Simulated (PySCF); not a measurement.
Al2(mu-F)2(H)4 (Al2F2H4), SMILES [F][AlH2].[F][AlH2] (of the two monomers; the molecule is their bridged dimer), neutral, multiplicity 1.

Coordinates come from a r2SCAN-D4/def2-SVP optimisation. The isomer is the one that the SMILES or the coordinates give; other isomers of the formula were not compared.

Computed with IEF-PCM-ωB97X/def2-SVP in PySCF.

The values are the electrostatic part of the solvation free energy, E(continuum) − E(gas) at the gas-phase geometry, in a cavity of scaled van der Waals radii (PySCF's table); cavitation and dispersion terms are not included. A continuum can't describe solvent molecules that bind to the metal. In vacuum the orbital gap is 12.67 eV. The dipole moment in vacuum is 0.00 D.

```json
[
 {"solvent": "water", "ε": "78.36", "ΔG(elec) (kcal/mol)": "?", "dipole (D)": "?", "gap (eV)": "?"},
 {"solvent": "ethylethanoate", "ε": "5.99", "ΔG(elec) (kcal/mol)": "-3.4", "dipole (D)": "0.00", "gap (eV)": "12.86"},
 {"solvent": "n-hexane", "ε": "1.88", "ΔG(elec) (kcal/mol)": "-1.6", "dipole (D)": "0.00", "gap (eV)": "12.75"}
]
```

### Question
What belongs in the gaps? (An estimate is asked for; the answer gives what the named calculation found.)

### Answer

- water, ΔG(elec) (kcal/mol): -4.5
- water, dipole (D): 0.00
- water, gap (eV): 12.92
